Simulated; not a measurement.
Species: C2H5BBr, charge 0, multiplicity 2. It need not be the lowest isomer of its formula. 
Structure (B3LYP-D3(BJ)/def2-TZVP minimum search):
```
B
C 1 1.5182
H 2 1.0835 1 123.29
H 2 1.0859 3 114.99 1 -179.99
C 1 1.5601 2 125.69 3 179.87
H 5 1.0915 1 112.93 2 0.86
H 5 1.0942 6 108.37 1 -123.13
H 5 1.0945 6 108.27 7 -114.07
Br 1 1.9543 2 116.37 3 -0.02
```
Charge 0, spin multiplicity 2.

Total electronic energies in hartree. Valence correlation only, unless marked. Open shells are spin-unrestricted. Spin-orbit coupling is left out. The frozen core is the preceding noble-gas configuration, with the filled d and f shells of earlier blocks. No relativistic terms. CBS(X,Y): correlation extrapolated as X^-3; Hartree-Fock from the larger set. [CCSD(T)-MP2]/basis is that difference in the basis named.

```
level                                                     program  energy (Eh)
-------------------------------------------------  --------------  -----------
HF/6-31G*                                                 unnamed  -2675.45429
RI-HF/aug-cc-pVQZ                                         unnamed  -2675.85759
BLYP-D3(BJ)/def2-TZVPD                            unnamed + dftd3  -2678.23880
r2SCAN-D3(BJ)/def2-TZVPD                          unnamed + dftd3  -2678.18291
B97M-V/def2-TZVPD                                         unnamed  -2677.81341
B3LYP-D3(BJ)/def2-TZVPD                           unnamed + dftd3  -2678.31101
PBE0-D4/def2-TZVP                                 unnamed + dftd4            ?
BHLYP-D4/def2-TZVPD                               unnamed + dftd4            ?
r2SCANh-D4/def2-TZVPD                             unnamed + dftd4  -2678.17963
CAM-B3LYP/def2-TZVPD                                      unnamed  -2678.31965
B2PLYP-D4/def2-TZVPD                              unnamed + dftd4  -2677.73882
MP2/STO-3G                                                unnamed  -2646.90415
MP2/cc-pVTZ                                               unnamed  -2676.42425
CCSD/6-31G                                                unnamed  -2675.65477
RI-MP2/CBS(cc-pVTZ,cc-pVQZ)+[CCSD(T)-MP2]/cc-pVTZ         unnamed   -2676.5844
```

Q: Some entries are withheld; supply them.

A: 
- PBE0-D4/def2-TZVP, energy (Eh): -2677.83225
- BHLYP-D4/def2-TZVPD, energy (Eh): -2678.20058
